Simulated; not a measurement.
All-electron atom: Mc in [Rn] 5f14 6d10 7s1 7p4 (a chosen configuration; the ground configuration is not known). All-electron calculation, scalar-relativistic Kohn-Sham, exchange-only LDA, spin-unpolarised, spherical densities, finite nucleus; Fermi nuclear charge, rms radius 6.1 fm (estimated from 0.836 A^(1/3) + 0.57 fm). Program: a radial shooting solver on a logarithmic mesh with Libxc functionals.

Unscreened Slater integrals over Kohn-Sham orbitals (hartree).

\begin{tabular}{lr}
integral & value \\ \hline
F0(7p,7p) & 0.28383 \\
F2(7p,7p) & 0.15151 \\
F0(7p,7s) & 0.33419 \\
G1(7p,7s) & 0.15466 \\
F0(7p,6d) & 0.35241 \\
F2(7p,6d) & 0.11526 \\
G1(7p,6d) & 0.048733 \\
G3(7p,6d) & 0.039217 \\
F0(7p,6p) & 0.36291 \\
F2(7p,6p) & 0.082096 \\
G0(7p,6p) & 0.011845 \\
G2(7p,6p) & 0.016585 \\
F0(7s,7s) & 0.44318 \\
F0(7s,6d) & 0.50100 \\
G2(7s,6d) & 0.16798 \\
F0(7s,6p) & 0.53404 \\
G1(7s,6p) & 0.066079 \\
F0(6d,6d) & 0.61741 \\
F2(6d,6d) & 0.33098 \\
F4(6d,6d) & 0.22369 \\
F0(6d,6p) & 0.69811 \\
F2(6d,6p) & 0.35027 \\
G1(6d,6p) & 0.39803 \\
G3(6d,6p) & 0.25233 \\
F0(6p,6p) & 0.83514 \\
F2(6p,6p) & 0.45820 \\
\end{tabular}

Derived for the open shells (J is the average intra-shell exchange parameter used in DFT+U). 7p: J = F2/5 = 0.03030 hartree.

The calculation behind this took 0.24 s of wall time on one thread (processor not recorded).
